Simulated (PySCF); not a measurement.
Several structures and their simulated spectra, in scrambled order.

A. `Cc1cccc([P@@](C)(=O)O)c1`
B. `C#C[Si@@H]1CC[C@H]1F`
C. `C[Si](C)(C)n1cnnc1`
D. succinyl chloride (SMILES O=C(Cl)CCC(=O)Cl)

Spectrum 1. ¹³C{¹H} NMR (computed): δ 143.3 (C), 141.2 (C), 137.8 (CH), 135.4 (CH), 133.8 (CH), 133.6 (CH), 24.1 (CH3), 21.7 (CH3).

Spectrum 2. ¹³C{¹H} NMR (computed): δ 145.3 (CH), 0.7 (CH3).

Spectrum 3. ¹³C{¹H} NMR (computed): δ 184.0 (C), 44.2 (CH2).

Spectrum 4. ¹³C{¹H} NMR (computed): δ 107.8 (CH), 96.0 (CH), 87.3 (C), 33.1 (CH2), 7.8 (CH2).

- shielding tensors at PBE0/pcSseg-1 (GIAO)
- GFN2-xTB structure
- program: PySCF
- averaged over atoms made equivalent by symmetry, fast rotation or ring inversion, relativity neglected, a single conformation, no solvent model

References, each an isolated molecule treated in the same way: TMS for ¹³C (σref 186.93). Splittings of carbon signals by F and P are missing where no couplings were computed. Shifts are as computed. Against solution values, carbons near 30 ppm lie about +3 ppm off and those near 130 ppm about +5 ppm; carbons on Cl a further +6 ppm. Of 1211 compounds with measured shifts, 218 miss one by over three times the rms of a fit or turn the order of signals round; such compounds aren't used in these exercises. Carbons bonded to Cl come out too deshielded.

Q: Match each spectrum to its structure.

A: 1–A, 2–C, 3–D, 4–B.

- Spectrum 1 (A): 8 ¹³C signals; δC 137.8 is an aromatic CH; δC 135.4 is an aromatic CH.
- Spectrum 2 (C): 2 ¹³C signals; δC 0.7 is a methyl carbon bonded to Si; δC 145.3 is an aromatic CH between two ring heteroatoms.
- Spectrum 3 (D): 2 ¹³C signals; δC 44.2 is an sp3 CH2 α to a carbonyl; δC 184.0 is a carbonyl carbon.
- Spectrum 4 (B): 5 ¹³C signals; δC 96.0 is an sp3 CH bonded to F and Si; δC 87.3 is an alkyne carbon.

Run times: 4 timed runs behind this (PBE0/pcSseg-1 NMR shielding; inputs of 12 to 22 atoms) needed 27 to 74 s of wall time each, on one thread of various Arm Neoverse and Intel Xeon processors. The hosts were shared with other jobs.
